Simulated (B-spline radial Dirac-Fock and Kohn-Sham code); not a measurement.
## Binding energies of Ac⁴³⁺

System: actinium as Ac⁴³⁺, configuration [Kr] 4d10; nuclear rms radius 5.6697 fm (A = 227).

Method: relaxed Dirac-Fock hole states (ΔSCF) with Breit and QED corrections and a finite nucleus. Computed with a radial B-spline solver. The model has no electron correlation. Energies are counted from the vacuum level.

All terms are in eV, carry their sign (relaxation lowers the binding energy) and add up to the binding energy; ⟨r⟩ is the mean radius of the orbital in the initial state.

| subshell | −ε (Koopmans) | relaxation | Gaunt | retardation | self-energy | vacuum polarisation | binding energy | ⟨r⟩ (bohr) |
| --- | --- | --- | --- | --- | --- | --- | --- | --- |
| K (1s) | 109410.1 | -72.91 | -474.38 | 45.67 | -298.80 | 71.18 | 108680.9 | 0.014 |
| L1 (2s) | 21907.6 | -32.60 | -57.88 | 4.56 | -47.74 | 10.90 | 21784.9 | 0.059 |
| L2 (2p1/2) | 21141.3 | -38.09 | -97.23 | 9.71 | -3.43 | 1.11 | 21013.4 | 0.048 |
| L3 (2p3/2) | 17888.9 | -32.74 | -63.28 | 14.69 | -4.30 | -0.33 | 17803.0 | 0.058 |
| M1 (3s) | 6943.5 | -10.20 | -12.06 | 0.96 | -11.38 | 2.57 | 6913.4 | 0.153 |
| M2 (3p1/2) | 6600.3 | -11.34 | -19.87 | 1.67 | -1.11 | 0.29 | 6569.9 | 0.145 |
| M3 (3p3/2) | 5837.5 | -9.48 | -12.77 | 3.05 | -1.16 | -0.10 | 5817.1 | 0.161 |
| M4 (3d3/2) | 5297.1 | -11.96 | -8.95 | 0.81 | 0.73 | -0.11 | 5277.6 | 0.140 |
| M5 (3d5/2) | 5141.2 | -11.26 | -6.41 | 0.89 | 0.32 | -0.11 | 5124.6 | 0.145 |
| N1 (4s) | 2984.7 | -1.83 | -3.66 | 0.35 | -3.47 | 0.79 | 2976.9 | 0.318 |
| N2 (4p1/2) | 2829.0 | -1.96 | -5.85 | 0.54 | -0.33 | 0.09 | 2821.5 | 0.314 |
| N3 (4p3/2) | 2596.2 | -1.59 | -3.71 | 0.97 | -0.35 | -0.03 | 2591.5 | 0.341 |
| N4 (4d3/2) | 2347.3 | -1.80 | -2.48 | 0.30 | 0.21 | -0.03 | 2343.5 | 0.331 |
| N5 (4d5/2) | 2300.7 | -1.65 | -1.74 | 0.33 | 0.09 | -0.03 | 2297.7 | 0.338 |

For the deepest level, K (1s), the Breit terms make up -0.394 % of the binding energy, QED -0.209 % and orbital relaxation -0.067 %.

Spin-orbit splittings: 2p 3210.4 eV, 3p 752.8 eV, 3d 153.0 eV, 4p 230.1 eV, 4d 45.80 eV.

Going to the tabulated ground configuration of the next ion removes an electron from N5 (4d5/2), computed at 2297.7 eV. NIST lists 2298 ± 4 eV as the ionisation energy of this species (theoretical), +0.27 eV from the computed value, within the stated uncertainty.
